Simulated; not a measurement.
```xyz
13

C     1.351    0.421    1.542
Si    0.390   -0.754    0.478
S     1.578   -1.097   -1.269
O    -1.068   -0.124    0.084
Si   -1.783    0.730   -1.121
H     0.769    0.686    2.428
H     2.291   -0.030    1.867
H     1.580    1.341    0.998
H     0.121   -2.044    1.155
H     0.807   -2.097   -1.727
H    -1.005    1.958   -1.429
H    -1.892   -0.098   -2.350
H    -3.139    1.107   -0.656
```

Total charge 0; spin multiplicity 1.

**Question.** List the B3LYP/def2-TZVPP orbital energies in eV. (Estimate.)

**Answer.** Computed: Occupied: -2417.73, -1799.91, -1799.51, -520.62, -276.59, -215.77, -160.33, -160.24, -160.14, -144.29, -143.95, -99.66, -99.62, -99.57, -99.31, -99.25, -99.25, -27.31, -20.14, -19.26, -15.89, -13.43, -12.11, -11.94, -11.39, -11.05, -10.92, -10.66, -9.41, -9.24, -8.48, -8.41, -7.33. Lowest empty: -0.12, 0.24, 0.76, 1.05, 1.45, 1.49, 1.70, 1.95.

B3LYP here is the variant with VWN-RPA as its local correlation; programs differ in this.
